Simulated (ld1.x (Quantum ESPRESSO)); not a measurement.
## Fm: PAW pseudisation with LDA (PZ), scalar-relativistic reference atom.

fermium, PAW, made with ld1.x (Quantum ESPRESSO) 7.5 (LDA (PZ), scalar-relativistic). Core [Xe] 4f14 5d10 5f11, reference 6s2 6p6 6d1 7s2 7p0. Waves: 6s (bound): rcut 1.60, rcutus 1.80 bohr; 7s (bound): rcut 1.60, rcutus 1.80 bohr; 6p (bound): rcut 2.05, rcutus 2.40 bohr; 7p (bound, empty): rcut 2.05, rcutus 2.40 bohr; 6d (bound): rcut 2.10, rcutus 2.90 bohr; 6d channel at 1.05 Ry: rcut 2.10, rcutus 2.90 bohr. Local part: all-electron potential smoothed inside 1.95 bohr (lloc = -1). Core correction: Bessel-smoothed model core inside 1.05 bohr. Augmentation charge: PSQ, inside the norm-conserving radii.

All-electron outer shells of the reference configuration (LDA (PZ), scalar-relativistic, ld1.x):

```csv
shell,level (eV),outermost node (bohr),outermost maximum (bohr)
5d,-142.15,0.37,0.68
6s,-64.55,0.66,1.13
6p,-28.37,0.76,1.38
5f,-9.82,0.37,0.82
7s,-5.06,1.48,3.03
6d,-1.78,0.90,2.16
7p,-1.16,1.94,4.63
```

Does this generation succeed?

No. ld1.x (Quantum ESPRESSO) 7.5 stopped with "new_paw_hamiltonian: negative rho": the spherical valence density built from the smooth waves and the augmentation charge turned negative at some radius.

Timing: the calculation behind this lasted 0.18 s of wall time on one thread (processor not recorded).
